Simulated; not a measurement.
Consider the substitution at a C–B bond: `FCB(Cl)O[SiH3]` + `C#CO` → `C#COCF` + `[SiH3]OBCl`.

Gas-phase electronic energies from the program, PBE0-D4/def2-TZVP geometries. CBS: MP2 limit from def2 TZ/QZ plus the TZ coupled-cluster correction, frozen cores. This one scheme is used for every species. DFT in def2-TZVPP. B3LYP here is the variant with VWN-RPA as its local correlation; programs differ in this. One conformer a species, not always the lowest.

| level | ΔE (kcal/mol) | difference from CCSD(T)/CBS |
| --- | --- | --- |
| PBE-D4 | 13.0 | 0.2 |
| B3LYP-D4 | 12.4 | -0.4 |
| B2PLYP | 11.7 | -1.1 |
| PBE0 | 12.8 | 0.0 |
| B3LYP | 11.7 | -1.1 |
| MP2/def2-TZVPP | 12.2 | -0.6 |
| SCS-MP2/def2-TZVPP | 11.2 | -1.6 |
| CCSD/def2-TZVPP | 12.0 | -0.8 |
| HF/def2-QZVPP | 9.5 | -3.3 |
| HF/CBS(def2) | 9.5 | -3.3 |
| CCSD(T)/CBS | 12.8 | 0 |

Largest T1 diagnostic among the species: 0.013.

The D4 term adds +0.7 kcal/mol with B3LYP and +0.4 kcal/mol with PBE0; it sums over pairs of atoms, weighted by their polarisabilities, and B3LYP, whose exchange is more repulsive, gets the larger term. In def2-TZVPP, CCSD(T) changes the Hartree–Fock value by +2.2 kcal/mol (the triples alone add −0.2 kcal/mol) and MP2 changes it by +2.6 kcal/mol.

CCSD(T)/CBS has its own doubt, a few kJ/mol and more with outer-core shells, so smaller differences from it don't rank the levels.

Wall-clock times of runs on species here (5 to 11 atoms): PBE-D4/def2-TZVPP single point (4 runs), 0.5 to 3.8 s each; B3LYP-D4/def2-TZVPP single point (4 runs), 0.65 to 6.5 s each; PBE0-D4/def2-TZVP relaxation (4 runs), 3.5 to 48 s each; PBE0-D4/def2-TZVP vibrational analysis (3 runs), 10 s to 3.2 min each. They ran on 2 to 4 threads of Arm Neoverse V2 (where recorded). Some hosts were shared, so the times are rough. The program was a development build.
